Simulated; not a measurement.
Values are calculated unless marked as measured or tabulated.
Be, configuration [He] 2s2. Level of theory: non-relativistic Kohn-Sham, PBE, spin-unpolarised, spherical densities, point nucleus (a radial shooting solver on a logarithmic mesh with Libxc functionals).

Local quantities along the radius. ELF = 1/(1 + alpha^2) is the electron localisation function; alpha = (tau - tau_W)/tau_unif compares the Pauli kinetic energy density with that of the uniform gas; 4 pi r^2 rho is in e/bohr.

r (bohr)	ELF	alpha	4 pi r^2 rho
0.01558	1.000	1.028e-06	0.09615
0.01949	1.000	1.669e-06	0.1458
0.02418	1.000	2.687e-06	0.2163
0.03002	1.000	4.372e-06	0.3180
0.03725	1.000	7.209e-06	0.4622
0.04661	1.000	0.00001232	0.6713
0.05784	1.000	0.00002109	0.9452
0.07179	1.000	0.00003704	1.303
0.0891	1.000	0.00006711	1.749
0.1115	1.000	0.0001295	2.295
0.1383	1.000	0.0002564	2.863
0.1717	1.000	0.0005389	3.401
0.2148	1.000	0.001258	3.816
0.2666	1.000	0.003126	3.959
0.3309	1.000	0.008695	3.755
0.4106	0.999	0.02780	3.196
0.5137	0.988	0.1108	2.355
0.6376	0.798	0.5028	1.510
0.7913	0.149	2.394	0.8633
0.9821	0.023	6.501	0.5426
1.229	0.070	3.641	0.5312
1.525	0.710	0.6398	0.6826
1.893	0.993	0.08123	0.8047
2.349	1.000	0.008978	0.7739
2.939	1.000	0.0007426	0.5771
3.647	1.000	0.00004875	0.3321
4.527	1.000	2.000e-06	0.1435
5.663	1.000	3.667e-08	0.04270
7.028	1.000	3.357e-10	0.008843
8.723	1.000	1.131e-12	0.001121

On this mesh the ELF has minima near r = 0.98 bohr, which separate the shells.

The calculation behind this took 0.04 s of wall time on one thread (processor not recorded).
